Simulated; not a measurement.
```yaml
crystal:
  periodic: [false, false, false]
  atoms:
    - {symbol: B, position_ang: [-1.821179, -0.793198, 0.194467]}
    - {symbol: B, position_ang: [0.357144, -1.791086, -0.390076]}
    - {symbol: B, position_ang: [-0.016167, 1.584083, -1.802271]}
    - {symbol: B, position_ang: [1.172176, 0.595280, 1.603124]}
    - {symbol: O, position_ang: [0.341842, -2.731921, 0.620167]}
    - {symbol: O, position_ang: [-2.246964, -1.920656, 0.884871]}
    - {symbol: O, position_ang: [-0.714392, -0.949173, -0.638674]}
    - {symbol: O, position_ang: [-2.431457, 0.403242, 0.346709]}
    - {symbol: O, position_ang: [1.535291, -1.589076, -1.067174]}
    - {symbol: O, position_ang: [1.289772, 1.115159, -1.831527]}
    - {symbol: O, position_ang: [-0.615781, 2.153995, -0.687922]}
    - {symbol: O, position_ang: [-0.791642, 1.513209, -2.925857]}
    - {symbol: O, position_ang: [2.191233, 0.487297, 0.676245]}
    - {symbol: O, position_ang: [0.706851, 1.889641, 1.791456]}
    - {symbol: O, position_ang: [0.576199, -0.427233, 2.285626]}
    - {symbol: H, position_ang: [-0.586525, -2.811713, 0.948018]}
    - {symbol: H, position_ang: [-2.979178, -1.710917, 1.492140]}
    - {symbol: H, position_ang: [-1.928211, 1.126588, -0.121041]}
    - {symbol: H, position_ang: [1.446285, -0.786765, -1.641692]}
    - {symbol: H, position_ang: [1.743572, 1.179895, -0.954797]}
    - {symbol: H, position_ang: [-0.039826, 2.239549, 0.108656]}
    - {symbol: H, position_ang: [-0.306424, 1.091315, -3.655439]}
    - {symbol: H, position_ang: [2.348131, -0.430738, 0.357025]}
    - {symbol: H, position_ang: [-0.017073, 1.896398, 2.444846]}
    - {symbol: H, position_ang: [0.786315, -1.333167, 1.963130]}
basis:
  gaussian: {orbitals: def2-TZVP}
magnetization: {spin_polarized: true, initial_magnetization: 2}
hamiltonian: {xc: pbe0, dispersion: d4}
scf: {omitted_lower_state_checks: [starts]}
output: {orbitals: {seedname: orbitals}}
```

```sh
$ dft run in.yaml --threads 4 --pin off --events-out ev --progress --plain --max-ram 6963MiB
```

Does this run fit into the memory that it is given?

No. It has 525 basis functions, and the program plans for 9 GiB where 7 GiB are given.

A run of the PBE0-D4/def2-TZVP single point behind this (25 atoms in its input) lasted 16 s of wall time on 4 threads of Arm Neoverse V2. The host was shared, so the time is rough. The program was a development build.
